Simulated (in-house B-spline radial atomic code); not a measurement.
Ionising Ac⁺ with different functionals

Computed with a B-spline radial code for spherical atoms: scalar-relativistic (spin-free X2C) Hamiltonian, Fermi nucleus of rms radius 5.66974 fm, spin-polarised at highest spin, spherical fractional occupations for the functionals, and exact exchange of hybrids averaged over the configuration. The ionisation energy is the difference of two self-consistent energies, [Rn] 7s2 → [Rn] 7s1, without Breit or QED terms; ε is the level of the shell that loses the electron (its least bound occupied spin orbital). There is no spin-orbit coupling in this Hamiltonian.

| method | rung | ΔSCF (eV) | -ε(7s) (eV) |
| --- | --- | --- | --- |
| PBE0 | global hybrid | ? | ? |
| B3LYP | global hybrid | 11.78 | 9.71 |
| TPSSh | global hybrid | 11.51 | 9.40 |
| BHandHLYP | global hybrid | 11.52 | 10.21 |
| r2SCAN0 | global hybrid | 11.34 | 9.81 |
| B97-1 | global hybrid | ? | ? |
| HSE06 | range-separated hybrid | 11.62 | 9.49 |
| wB97X | range-separated hybrid | 11.89 | 11.51 |
| CAM-B3LYP | range-separated hybrid | 11.70 | 10.70 |
| LC-wPBE | range-separated hybrid | 11.36 | 11.52 |

**Question.** What does PBE0 give?

**Answer.** ΔSCF 11.59 eV, and -ε(7s) = 9.80 eV.

**Question.** What does B97-1 give?

**Answer.** ΔSCF 11.81 eV, and -ε(7s) = 9.62 eV.

**Question.** Among the functionals, which spreads more, the ΔSCF values or the orbital energies?

**Answer.** The orbital energies: ΔSCF values span about 0.55 eV and the orbital energies 2.13 eV.

**Question.** How do they compare with the NIST value?

**Answer.** NIST lists 11.75 eV ± 0.03 (semi-empirical, ground level to ground level). Errors run from -0.41 to +0.14 eV; B3LYP is closest (+0.03 eV), though others lie within the uncertainty of it, and part of that can be cancellation, since the calculations leave out Breit-QED terms.

Cost: 10 timed runs behind this took 0.69 to 7.6 s of wall time each (median 0.92 s), on one thread (processor not recorded).
